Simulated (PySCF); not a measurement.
H2Si2, neutral, multiplicity 1. Atoms are numbered in the order given.

```xyz
4

Si     0.0000     0.0000    -0.9705
Si     0.0000     0.0000     1.2278
H      0.0000    -1.2347    -1.8013
H      0.0000     1.2347    -1.8013
```
Charge 0, spin multiplicity 1.

Geometry optimised at r2SCAN-D4/def2-TZVP. The isomer is the one that the SMILES or the coordinates give; other isomers of the formula were not compared.

The numbers are results of CAM-B3LYP/def2-TZVPD in PySCF, not measurements.

Mulliken values depend strongly on the basis, most of all with diffuse functions as here. ESP charges are fitted to the potential on shells at 1.4 to 2.0 van der Waals radii. Atomic charges (e):

| atom | IAO | Mulliken | ESP fit | meta-Löwdin |
|---|---|---|---|---|
| Si1 | 0.11 | 0.03 | -0.18 | 0.05 |
| Si2 | 0.06 | 0.05 | 0.04 | 0.05 |
| H3 | -0.08 | -0.04 | 0.07 | -0.05 |
| H4 | -0.08 | -0.04 | 0.07 | -0.05 |
